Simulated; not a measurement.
`[SiH3][SiH2][SnH3]` + `C=C[SiH2][AlH2]` → `C=C[SiH2][SnH3]` + `[AlH2][SiH2][SiH3]`  (redistribution)

Calculated with an electronic-structure code (gas phase, PBE0-D4/def2-TZVP geometries, no zero-point term in ΔE). CCSD(T)/CBS adds triple-zeta CCSD(T) − MP2 to the extrapolated MP2 energy (def2 sets, frozen cores). Functionals use def2-TZVPP. B3LYP here is the variant with VWN-RPA as its local correlation; programs differ in this. Elements past krypton have def2 core potentials. For Sn outer-core shells are correlated without core-valence functions, which leaves a few kJ/mol of doubt a bond. Each species was taken in one conformer, which may not be the lowest.

`[SiH3][SiH2][SnH3]`:

Z-matrix (Å, degrees):
```
Si
Si 1 2.336
H 1 1.488 2 109.5
H 1 1.488 2 111.6 3 120.5
H 1 1.488 2 109.5 3 -119.0
Sn 2 2.562 1 110.5 3 59.6
H 2 1.489 1 110.0 3 -179.9
H 2 1.489 1 110.0 3 -61.0
H 6 1.708 2 110.3 1 -59.7
H 6 1.708 2 110.3 1 59.7
H 6 1.708 2 111.4 1 -180.0
```

`C=C[SiH2][AlH2]`:

Z-matrix (Å, degrees):
```
Si
C 1 1.867
Al 1 2.461 2 111.4
H 1 1.492 2 108.1 3 -123.9
H 1 1.497 2 109.3 3 119.7
C 2 1.331 1 123.9 3 115.5
H 2 1.090 1 118.1 3 -62.2
H 3 1.591 1 119.7 2 36.5
H 3 1.590 1 121.9 2 -143.9
H 6 1.087 2 121.8 1 2.2
H 6 1.087 2 122.1 1 -178.1
```

`C=C[SiH2][SnH3]`:

Z-matrix (Å, degrees):
```
Si
C 1 1.860
Sn 1 2.566 2 110.4
H 1 1.488 2 109.0 3 -120.5
H 1 1.489 2 110.7 3 119.8
C 2 1.331 1 123.4 3 112.7
H 2 1.089 1 118.3 3 -65.6
H 3 1.710 1 110.7 2 54.7
H 3 1.709 1 111.7 2 174.8
H 3 1.709 1 110.8 2 -64.7
H 6 1.086 2 121.8 1 1.5
H 6 1.086 2 122.1 1 -178.6
```

`[AlH2][SiH2][SiH3]`:

Cartesian coordinates in Å:
```
Al 1.934 -0.269 1.058
Si 0.249 0.931 -0.250
Si -1.605 -0.456 -0.607
H 1.892 -0.228 2.645
H 3.039 -1.145 0.329
H 0.765 1.343 -1.589
H -0.237 2.157 0.447
H -2.662 0.220 -1.407
H -1.185 -1.689 -1.327
H -2.190 -0.865 0.700
```

```csv
level,ΔE (eV)
PBE-D4,-0.07
PBE0-D4,-0.06
ωB97X-V,-0.06
B3LYP,-0.06
CCSD(T)/def2-TZVPP,-0.06
HF/def2-QZVPP,-0.05
MP2/def2-QZVPP,-0.07
HF/CBS(def2),-0.05
```

Q: What does CCSD(T)/CBS give? (Estimate.)

A: Computed: -0.06 eV. The listed levels differ from it by -0.01, 0.00, 0.00, 0.00, 0.00, 0.01, -0.01, 0.01 eV.

Largest T1 diagnostic among the species: 0.014.

CCSD(T)/CBS has its own doubt, a few kJ/mol and more with outer-core shells, so smaller differences from it don't rank the levels.

Wall times of runs on species here (10 to 12 atoms): PBE-D4/def2-TZVPP single point (4 runs), 1.9 to 4 s each; PBE0-D4/def2-TZVPP single point (4 runs), 2.3 to 4.3 s each; wB97X-V/def2-TZVPP single point (4 runs), 5 to 13 s each; PBE0-D4/def2-TZVP relaxation (4 runs), 15 s to 2.1 min each; CCSD(T)/def2-TZVPP single point (4 runs), 34 s to 7.4 min each; PBE0-D4/def2-TZVP vibrational analysis (3 runs), 96 s to 3.4 min each. They ran on 2 to 4 threads of various Arm Neoverse and Intel Xeon processors (where recorded). Some hosts were shared, and the program was a development build.
